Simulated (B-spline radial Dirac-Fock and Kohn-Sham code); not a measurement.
# Scattering functions of No⁷³⁺

System: nobelium as No⁷³⁺, configuration [Ar] 3d10 4s1.

These are calculated numbers from a B-spline atomic structure program; the model is Dirac-Fock orbitals of the configuration average with a finite nucleus. f₀ is the Fourier transform of the spherical electron density, S the Waller-Hartree incoherent function, and s = sin θ/λ.

```
s (Å⁻¹)      f₀       S
      0  29.000   0.000
   0.05  28.993   0.007
    0.1  28.971   0.030
   0.15  28.934   0.067
    0.2  28.883   0.118
   0.25  28.818   0.184
    0.3  28.738   0.264
   0.35  28.645   0.357
    0.4  28.538   0.463
   0.45  28.417   0.581
    0.5  28.283   0.711
    0.6  27.976   1.004
    0.7  27.621   1.335
    0.8  27.221   1.700
    0.9  26.779   2.093
      1  26.298   2.508
    1.1  25.783   2.941
    1.2  25.239   3.389
    1.4  24.075   4.311
    1.6  22.840   5.253
    1.8  21.563   6.202
      2  20.272   7.147
    2.5  17.127   9.440
      3  14.291  11.545
    3.5  11.892  13.406
      4   9.960  15.034
      5   7.356  17.751
      6   5.948  19.895
```

f₀ starts at the number of electrons, 29, and has fallen to half at s ≈ 2.96 Å⁻¹. The sum of ⟨r²⟩ over the electrons is 0.3974 bohr².
